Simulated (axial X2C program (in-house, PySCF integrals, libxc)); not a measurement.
**Photoelectron levels of CaAt⁻ by EOM-IP-CCSD**

Calculated with an in-house all-electron X2C program for linear molecules (integrals from PySCF): two-component X2C with atomic mean-field Coulomb and Gaunt terms, Gaussian nuclei, basis At dyall-acv3z, Ca dyall-acv3z with contracted cores.

R = 3.122 Å (near the PBE0 minimum at charge -1 of the determinant lowest at the starting distance; the state shown can have its own minimum elsewhere).

Vertical detachment energies of CaAt⁻ to the states of CaAt:

```tsv
Ω of CaAt	vertical detachment energy (eV)	above lowest (cm⁻¹)	ionised spinor	one-hole weight
1/2	1.479	0	68% Ca sσ, 17% Ca pσ, 6% At pσ	0.94
3/2	4.285	22632	86% At pπ	0.78
1/2	4.687	25873	46% At pσ, 36% At pπ, 6% Ca sσ	0.84
```

This point took 6.8 s on 1 thread of Intel(R) Xeon(R) Platinum 8488C (Sapphire Rapids), with other jobs on the host.

Reference electrons by ω block (each with its −ω partner): 1/2: 32, 3/2: 15, 5/2: 5, 7/2: 1. 10 electrons of CaAt⁻ correlated (inner shells frozen), 94 natural virtual spinors (a truncated set); levels can be off by some tenths of an eV. Roots sought by Ω: (1/2: 4, 3/2: 3, 5/2: 1); the list ends where they run out and leaves out roots under 60 % one-particle weight. The solver can skip a root, and states that need a further excitation, which the method places far too high, are missing though they may lie low or lowest. T1 of the reference 0.017 (Lee–Taylor). Number of frozen shells: At 5 s, 4 p, 3 d, 1 f; Ca 3 s, 2 p. Large amplitudes in the reference (orbital relaxation or multireference character) lower the reliability. Left out with split weight: Ω = 3/2 at 3.99 eV (0.15).
